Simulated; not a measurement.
All-electron atom: the curium ion Cm+ in [Rn] 5f7 7s2 (the NIST ground configuration). Calculated with a radial shooting solver on a logarithmic mesh with Libxc functionals: scalar-relativistic Kohn-Sham, BLYP, spin-polarised, spherical densities, finite nucleus; open shells are filled with parallel spins first (spin-orbit coupling, left out, can overturn this in heavy ions); Fermi nuclear charge, rms radius 5.8153 fm.

Local quantities along the radius. ELF = 1/(1 + alpha^2) is the electron localisation function; alpha = (tau - tau_W)/tau_unif compares the Pauli kinetic energy density with that of the uniform gas (summed over spins); 4 pi r^2 rho is in e/bohr; s = |grad rho|/(2 (3 pi^2)^(1/3) rho^(4/3)) is the reduced gradient. tau is taken from the large components.

r (bohr)     ELF    alpha  4 pi r^2 rho       s
0.0005249  1.000  0.01573         11.96   1.321
0.0007229  1.000  0.01762         18.30   1.107
0.0009876  1.000  0.02027         27.24  0.9473
0.00136    0.999  0.02434         40.08  0.8257
0.001858   0.999  0.03056         56.83  0.7427
0.002559   0.998  0.04120         78.24  0.6898
0.003524   0.996  0.06054         102.3  0.6666
0.004814   0.990  0.09798         124.1  0.6715
0.006629   0.967   0.1833         138.5  0.7028
0.009056   0.871   0.3850         139.3  0.7448
0.01247    0.577   0.8563         128.7  0.7346
0.01704    0.343    1.384         123.2  0.5530
0.02346    0.446    1.114         143.0  0.3149
0.03231    0.702   0.6518         180.3  0.3052
0.04415    0.713   0.6340         188.3  0.4260
0.06079    0.420    1.175         157.9  0.4473
0.08305    0.430    1.152         160.4  0.2193
0.1144     0.699   0.6566         185.3  0.2874
0.1575     0.468    1.067         139.0  0.4508
0.2152     0.397    1.233         119.9  0.1756
0.2963     0.714   0.6322         132.7  0.2940
0.4048     0.455    1.095         75.06  0.5470
0.5575     0.420    1.175         46.10  0.2937
0.7678     0.626   0.7725         37.76  0.4146
1.049      0.444    1.119         21.32  0.5188
1.444      0.535   0.9329         12.03  0.5778
1.973      0.435    1.139         5.276  0.9120
2.718      0.191    2.055         1.776   1.127
3.713      0.489    1.023        0.7573   1.296
5.113      0.922   0.2912        0.2136   2.682
7.041      0.977   0.1544       0.02137   7.928
9.619      0.948   0.2347     0.0005852   33.89

On this mesh the ELF has minima near r = 0.017, 0.071, 0.18, 0.48, 1.0, 2.7 bohr, which separate the shells, and maxima near 0.038 (0.75), 0.11 (0.70), 0.30 (0.71), 0.77 (0.63), 1.7 (0.54), 7.0 (0.98).

The run behind this took 0.34 s on one thread of Arm Neoverse V2. The host was shared with other jobs, which can slow a run.
